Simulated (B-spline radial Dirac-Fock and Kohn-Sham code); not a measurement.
Atomic SCF run for Cf⁺

ΔSCF core binding energies without Breit or QED terms, calculated with a radial finite-basis atomic code.

Input (task.json):

```json
{"items": [{"Z": 98, "q": 1, "cfg": [[1, 0, 2], [2, 0, 2], [2, 1, 6], [3, 0, 2], [3, 1, 6], [3, 2, 10], [4, 0, 2], [4, 1, 6], [4, 2, 10], [4, 3, 14], [5, 0, 2], [5, 1, 6], [5, 2, 10], [5, 3, 10], [6, 0, 2], [6, 1, 6], [7, 0, 1]], "A": 251, "rrms": 5.8435, "do": "settings", "holes": ["K", "L3", "M5"],
  "settings": [{"rel": "dirac", "method": "hf", "nuc": "fermi", "radius_factor": 1.0, "rmax": 45.0, "h": 0.3, "order": 7, "points": 10, "c_factor": 1.0, "maxit": 60, "damp": 0.0, "ndamp": 3, "tol": 0.0001}]}]}
```

Command: `python xray2_run.py task.json out`

Ground-state iterations:

```
iter   energy (Ha)        error
   1   -33045.19650231  4.62e+00
   2   -33052.48232549  6.85e-01
   3   -33012.90923162  1.03e+00
   4   -33034.87164382  1.39e+00
   5   -32989.04746006  1.38e+00
   6   -33057.55247671  2.92e-01
   7   -33058.54752348  1.72e-01
   8   -33059.18007514  9.61e-03
   9   -33059.18473265  4.51e-03
  10   -33059.18505161  1.45e-03
  11   -33059.18509361  3.37e-05
  12   -33059.18509365  1.15e-05
```

The ground state converged in 12 iterations, with total energy -33059.18509 Ha, virial ratio 1.78842 and highest orbital energy -11.32 eV. ΔSCF binding energies: K (1s) 135868.3 eV, L3 (2p3/2) 19989.2 eV, M5 (3d5/2) 4267.8 eV.
